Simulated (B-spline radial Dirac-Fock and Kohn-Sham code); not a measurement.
Calculated with a radial B-spline solver, using a relativistic independent-particle model: LDA orbitals of the hole state, radiative multipoles to third order, Auger rates from the Coulomb interaction with a continuum orbital, Dirac-Fock energies. Free neutral atoms.

Task: Order these holes by fluorescence yield, smallest first.
A. Md L3 (2p3/2)
B. Es K (1s)
C. Ru M5 (3d5/2)
D. Nb L3 (2p3/2)
E. Ce M4 (3d3/2)

Result: C (0.000229), E (0.00122), D (0.0342), A (0.520), B (0.981).
